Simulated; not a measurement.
Harmonic frequencies (cm⁻¹) at PBE0-D4/def2-TZVP from the program: 132, 192, 380, 529, 612, 612, 660, 867, 1149, 1984, 2588, 2676.

Task: Which molecule is it?
A. `[CH3][GaH][CH2]S`
B. `OC(F)CF`
C. `CC([SiH3])BF`
D. `[BH2][GaH][F]`

Result: D.

Wall-clock times of runs on species here: PBE0-D4/def2-TZVP vibrational analysis (4 runs), 44 s to 2.6 min each. They ran on 2 to 4 threads of Arm Neoverse V2 or Intel Xeon 6975P-C (where recorded). Some shared hosts; development build.
